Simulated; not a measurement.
Species: the dubnium ion Db3+. Configuration: [Hg] 5f14 6p5 6d2 7s1 (not the ground configuration). Method: scalar-relativistic Kohn-Sham, PBE, spin-polarised, spherical densities, finite nucleus; open shells are filled with parallel spins first (spin-orbit coupling, left out, can overturn this in heavy ions); Fermi nuclear charge, rms radius 5.96 fm (estimated from 0.836 A^(1/3) + 0.57 fm); computed with a radial shooting solver on a logarithmic mesh with Libxc functionals.

Unscreened Slater integrals over Kohn-Sham orbitals (hartree). They are taken over the spin-up orbitals.

F0(6d,6d): 0.45579
F2(6d,6d): 0.24628
F4(6d,6d): 0.16553
F0(6d,7s): 0.38893
G2(6d,7s): 0.14355
F0(6d,5f): 0.56347
F2(6d,5f): 0.17340
F4(6d,5f): 0.088327
G1(6d,5f): 0.074726
G3(6d,5f): 0.061769
G5(6d,5f): 0.048242
F0(6d,6p): 0.52274
F2(6d,6p): 0.25576
G1(6d,6p): 0.28373
G3(6d,6p): 0.17890
F0(7s,7s): 0.35267
F0(7s,5f): 0.44459
G3(7s,5f): 0.025159
F0(7s,6p): 0.42135
G1(7s,6p): 0.052902
F0(5f,5f): 1.0159
F2(5f,5f): 0.51007
F4(5f,5f): 0.33602
F6(5f,5f): 0.24798
F0(5f,6p): 0.75222
F2(5f,6p): 0.31462
G2(5f,6p): 0.17797
G4(5f,6p): 0.13596
F0(6p,6p): 0.64953
F2(6p,6p): 0.35684

Derived for the open shells (J is the average intra-shell exchange parameter used in DFT+U). 6p: J = F2/5 = 0.07137 hartree. 6d: Racah B = F2/49 - 5 F4/441 = 0.003149 hartree, C = 35 F4/441 = 0.01314 hartree, C/B = 4.17, F4/F2 = 0.672, J = (F2 + F4)/14 = 0.02942 hartree.

The calculation behind this took 0.39 s of wall time on one thread (processor not recorded).
